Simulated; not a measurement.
Relaxation of triplet BeH2, an excited state of the singlet molecule (intended: bonds Be1–H2, Be1–H3; all coordinates scaled by 1.25). Method: CCSD(T)/def2-TZVP with all electrons correlated, unrestricted.

Input:
```yaml
crystal:
  periodic: [false, false, false]
  atoms:
    - { symbol: Be, position_ang: [0.0, 0.0, 0.0] }
    - { symbol: H, position_ang: [0.6674, -0.8856, 1.1532] }
    - { symbol: H, position_ang: [-0.6674, 0.8856, -1.1532] }
basis:
  gaussian: { orbitals: def2-TZVP }
correlation:
  method: ccsd_t
scf:
  omitted_lower_state_checks: [cluster_reference, increment]
magnetization:
  spin_polarized: true
  initial_magnetization: 2
relax:
  f_tol: 0.004
  max_steps: 150
  escape_saddle: false
```

Output:

```
[...]
perturbative tasks: 540 of 1200
perturbative tasks: 600 of 1200
perturbative tasks: 660 of 1200
perturbative tasks: 720 of 1200
perturbative tasks: 780 of 1200
perturbative tasks: 840 of 1200
perturbative tasks: 900 of 1200
perturbative tasks: 960 of 1200
perturbative tasks: 1020 of 1200
perturbative tasks: 1080 of 1200
perturbative tasks: 1140 of 1200
perturbative correction -0.13622009 eV, -0.0050059960 hartree
the calculation of the forces begins
WARN: the results are in doubt because the forces depend on a large response of the orbitals (multiplier 0.180) and may be wrong
relax step  91: F+E_penalty+E_count = -424.44759164 eV  Δ(F+E_penalty+E_count) = +1.514e0 eV  max|allowed force component| = 3.555e0 eV/Å  Δτ_max = 0.0000 Å  (22 SCF iters, rejected (line search))
these checks for a lower state are left out or cut short: starts, cluster_reference, orbital_swaps, neighbouring_geometries, increment
integrals: 0.01 GiB planned
282 factors; integrals over basis functions are off by at most 5.5e-4 eV
mean field: 0.05 GiB planned
mean field -422.55539063 eV, -15.5286241874 hartree, gradient 1.1e-6 eV, S^2 2.053606; 0 other end points of the search recorded, 0 dependent functions left out
reference -422.55539063 eV, -15.5286241874 hartree; 4, 2 occupied and 27, 29 virtual orbitals, 282 factors
densities: 0.07 GiB planned
second order -1.68563253 eV of doubles, -0.00000000 eV of singles
coupled cluster: 0.07 GiB planned
cycle   1  -2.00684295 eV  change   -3.2e-1 eV  update   6.9e-2  0.01 s
cycle   2  -2.19484408 eV  change   -1.9e-1 eV  update   5.4e-2  0.01 s
cycle   3  -2.20301735 eV  change   -8.2e-3 eV  update   5.2e-2  0.01 s
cycle   4  -2.34276257 eV  change   -1.4e-1 eV  update   5.2e-2  0.01 s
cycle   5  -2.30002916 eV  change    4.3e-2 eV  update   5.5e-2  0.01 s
cycle   6  -2.38043622 eV  change   -8.0e-2 eV  update   5.5e-2  0.01 s
cycle   7  -2.21705771 eV  change    1.6e-1 eV  update   5.4e-2  0.01 s
cycle   8  -1.74615003 eV  change    4.7e-1 eV  update   5.4e-2  0.01 s
cycle   9  -2.10099004 eV  change   -3.5e-1 eV  update   3.0e-1  0.01 s
cycle  10  -2.52209718 eV  change   -4.2e-1 eV  update   9.4e-1  0.01 s
cycle  11  -2.09683493 eV  change    4.3e-1 eV  update   5.3e-2  0.01 s
cycle  12  -1.86726585 eV  change    2.3e-1 eV  update   4.2e-2  0.01 s
cycle  13  -1.83742650 eV  change    3.0e-2 eV  update   2.9e-2  0.01 s
cycle  14  -1.83818513 eV  change   -7.6e-4 eV  update   3.3e-2  0.01 s
cycle  15  -1.80779207 eV  change    3.0e-2 eV  update   2.8e-2  0.01 s
cycle  16  -1.82846089 eV  change   -2.1e-2 eV  update   3.2e-2  0.01 s
cycle  17  -1.84108895 eV  change   -1.3e-2 eV  update   2.1e-2  0.01 s
cycle  18  -1.85798808 eV  change   -1.7e-2 eV  update   2.2e-2  0.01 s
cycle  19  -1.74920724 eV  change    1.1e-1 eV  update   2.0e-2  0.01 s
cycle  20  -1.76177791 eV  change   -1.3e-2 eV  update   8.4e-3  0.01 s
cycle  21  -1.75649090 eV  change    5.3e-3 eV  update   9.9e-4  0.01 s
cycle  22  -1.75628062 eV  change    2.1e-4 eV  update   6.9e-4  0.01 s
cycle  23  -1.75612374 eV  change    1.6e-4 eV  update   1.1e-4  0.01 s
cycle  24  -1.75601329 eV  change    1.1e-4 eV  update   9.3e-5  0.01 s
cycle  25  -1.75602468 eV  change   -1.1e-5 eV  update   1.7e-5  0.01 s
cycle  26  -1.75603471 eV  change   -1.0e-5 eV  update   9.0e-6  0.01 s
cycle  27  -1.75603127 eV  change    3.4e-6 eV  update   3.5e-6  0.01 s
cycle  28  -1.75603275 eV  change   -1.5e-6 eV  update   8.8e-7  0.01 s
cycle  29  -1.75603272 eV  change    2.4e-8 eV  update   1.8e-7  0.01 s
perturbative tasks: 0 of 1200
perturbative tasks: 60 of 1200
perturbative tasks: 120 of 1200
perturbative tasks: 180 of 1200
perturbative tasks: 240 of 1200
perturbative tasks: 300 of 1200
perturbative tasks: 360 of 1200
perturbative tasks: 420 of 1200
perturbative tasks: 480 of 1200
perturbative tasks: 540 of 1200
perturbative tasks: 600 of 1200
perturbative tasks: 660 of 1200
perturbative tasks: 720 of 1200
perturbative tasks: 780 of 1200
perturbative tasks: 840 of 1200
perturbative tasks: 900 of 1200
perturbative tasks: 960 of 1200
perturbative tasks: 1020 of 1200
perturbative tasks: 1080 of 1200
perturbative tasks: 1140 of 1200
perturbative correction -0.13624080 eV, -0.0050067569 hartree
the calculation of the forces begins
WARN: the results are in doubt because the forces depend on a large response of the orbitals (multiplier 0.181) and may be wrong
relax step  92: F+E_penalty+E_count = -424.44766415 eV  Δ(F+E_penalty+E_count) = +1.514e0 eV  max|allowed force component| = 3.555e0 eV/Å  Δτ_max = 0.0000 Å  (22 SCF iters, rejected (line search))
Unfinished report: …
this run last wrote the structure of step 70 to last_step.txt
Error: geometry relaxation stalled after 92 steps at max|allowed force component| = 9.10e-1 eV/Å: a line search along the steepest descent rejected every trial down to a displacement of 9.8e-6 Å, where the energy changed by +1.51e0 eV against the -1.86e-5 eV the forces predict — the energy disagrees with the forces at that scale, which further steps cannot mend; in a Gaussian basis set `accuracy: high`, else tighten `scf.convergence` (under a hybrid functional on plane waves `scf.exx.energy_threshold` too), narrow the smearing (`scf.occupations.width`), refine the k-mesh (`kpoints`) and, where the input allows it, the basis (`basis.ecutwfc`)
```

The run did not converge; its last values are not results. Cause: geometry relaxation stalled after 92 steps at max|allowed force component| = 9.10e-1 eV/Å: a line search along the steepest descent rejected every trial down to a displacement of 9.8e-6 Å, where the energy changed by +1.51e0 eV against the -1.86e-5 eV the ….
